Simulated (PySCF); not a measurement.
Compound: C4H6F2O.
Structure used (PBE0-D3(BJ)/def2-SVP), in Å, numbered top down from 1:
```
atom  x, y, z in Å
C1    -2.117   -0.039    0.037
O2    -0.967   -0.621   -0.554
C3    -0.099    0.239   -1.084
F4    -0.594    0.996   -2.063
C5     1.183    0.327   -0.717
C6     1.837   -0.442    0.367
F7     1.988    1.154   -1.397
H8    -2.725   -0.864    0.427
H9    -1.833    0.632    0.866
H10   -2.702    0.526   -0.704
H11    2.306    0.240    1.095
H12    1.104   -1.072    0.886
H13    2.632   -1.088   -0.038
```

Level: CAM-B3LYP/def2-SVPD in PySCF, non-relativistic, on one gas-phase PBE0-D3(BJ)/def2-SVP geometry that isn't relaxed in the solvent. The solvent is an IEF-PCM continuum (Bondi radii, 1.10 Å for H, scaled by 1.2), and excitations are vertical TDDFT with non-equilibrium linear response and a frozen core. The model holds no explicit solvent molecules, cavitation or dispersion.

| run | E − E(gas) (kJ/mol) | HOMO (eV) | HOMO–LUMO gap (eV) | dipole (D) | lowest singlet (eV) | static polarisability (au) |
| --- | --- | --- | --- | --- | --- | --- |
| gas | 0.00 | -8.08 | 9.14 | 2.86 | 6.17 | 57.3 |
| P | -16.49 | -8.10 | 9.28 | 3.53 | 6.13 | 73.3 |
| Q | -14.23 | -8.09 | 9.27 | 3.43 | 6.14 | 70.6 |

Problem. The runs were made in dichloromethane and dimethylsulfoxide. Which run belongs to which solvent?

Solution. P = dimethylsulfoxide, Q = dichloromethane. The dielectric constants are 8.93 (dichloromethane), 46.83 (dimethylsulfoxide), and the energy falls further as ε rises. The optical constants n² used for the excitations are 2.03, 2.19 in the same order. In this model the ground state sees the solvent through ε alone.

Problem. How constant is the ratio of the lowering to (ε − 1)/(2ε + 1)?

Solution. 
| solvent | (ε − 1)/(2ε + 1) | E − E(gas) (kJ/mol) | ratio (kJ/mol) | polarisation term (kJ/mol) |
| --- | --- | --- | --- | --- |
| dichloromethane | 0.420 | -14.23 | -33.9 | -16.12 |
| dimethylsulfoxide | 0.484 | -16.49 | -34.1 | -19.06 |

The ratio changes by +0.6 % in size from dichloromethane to dimethylsulfoxide. The polarisation term is half the interaction of the solute with the induced surface charges.

The run took 63 s of wall time on an Intel Xeon at 2.50 GHz with one thread, on a shared host, and the process peaked at 0.93 GiB of memory. This is the whole response run at CAM-B3LYP/def2-SVPD in dimethylsulfoxide, SCF included.
